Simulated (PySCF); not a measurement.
Bonds: B1-N2 1.631 Å, N2-C3 1.467 Å, N2-C4 1.467 Å. B1 carries H12, H13, H14; N2 carries H5; C3 carries H6, H7, H8; C4 carries H9, H10, H11.

PySCF calculation with shielding tensors at KT2/pcSseg-1 (GIAO) and coordinates at the PBE0-D3(BJ)/def2-SVP level; no relativistic terms, gas phase, one conformer, averaged over atoms made equivalent by symmetry, fast rotation or ring inversion.

Scale: TMS for $^{13}$C and $^{1}$H; BF3·OEt2 for $^{11}$B; NH3 for $^{15}$N (reference shieldings calculated alike).

```
              atoms   nucleus  count  δ (ppm)
                 H5   $^{1}$H      1        ?
        H12/H13/H14   $^{1}$H      3        ?
                 B1  $^{11}$B      1    -16.1
H6/H7/H8/H9/H10/H11   $^{1}$H      6     2.44
              C3/C4  $^{13}$C      2     46.0
                 N2  $^{15}$N      1     60.5
```

Question: Estimate the values marked ?.

Answer: 
- H5: 2.66 ppm, hydrogen on a nitrogen bonded to 2 C, B
- H12/H13/H14: 2.19 ppm, hydrogen on a boron bonded to N

Exchangeable OH/NH protons stand at their gas-phase positions; hydrogen bonding in a real sample shifts them, mostly to higher δ. Hydrogens on boron are broadened and split by $^{11}$B (spin 3/2, 80 %) and 10B (spin 3). Shifts are as computed. Against solution values, carbons near 30 ppm lie about +2 ppm off and those near 130 ppm about -5 ppm. Of 1211 compounds with measured shifts, 218 miss one by over three times the rms of a fit or turn the order of signals round; such compounds aren't used in these exercises. Experimental scales use liquid or dissolved standards, which lie at an offset from isolated NH3 (liquid NH3: subtract about 20 ppm).

Timing: the KT2/pcSseg-1 NMR shielding run behind this (14 atoms in its input) took 31 s (wall time) on one thread of AMD EPYC, with a peak memory of 0.7 GiB. The host was shared, so the time is rough.
